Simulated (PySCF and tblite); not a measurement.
Results of a calculation; reference values are marked as such.
System: 3,3-dibromoacrylic acid, C3H2Br2O2, numbered as in [O:1]=[C:2]([OH:3])[CH:4]=[C:5]([Br:6])[Br:7].

Geometries: GFN2-xTB; energies: PBE0/pcSseg-1 + D3(BJ); zero-point and thermal terms from GFN2-xTB harmonic modes (soft modes blended into free rotors). Rate constants are transition-state-theory values, counting equivalent paths, without tunnelling. Programs: tblite and PySCF.

Spin–orbit effects of heavy atoms on shieldings are missing.

Q: Estimate the barrier and the room-temperature rate of the rotation about the C2–O3 bond (torsion O1–C2–O3–H from 0° to 180°, rising).

A: The electronic barrier is 13.1 kcal/mol and ΔG‡(298 K) 12.0 kcal/mol, over a C1 saddle with an imaginary mode of 579i cm⁻¹ (GFN2-xTB). With 2 equivalent paths, k is 2×10⁴ s⁻¹, a mean lifetime of the start of 51 µs against this motion. The end lies 6.5 kcal/mol above the start in free energy.

Timing: the run behind this (9 atoms in its input) needed 78 s (wall time) on one thread of Arm Neoverse V1, with a peak memory of 0.78 GiB. The host was shared, so the time is rough.
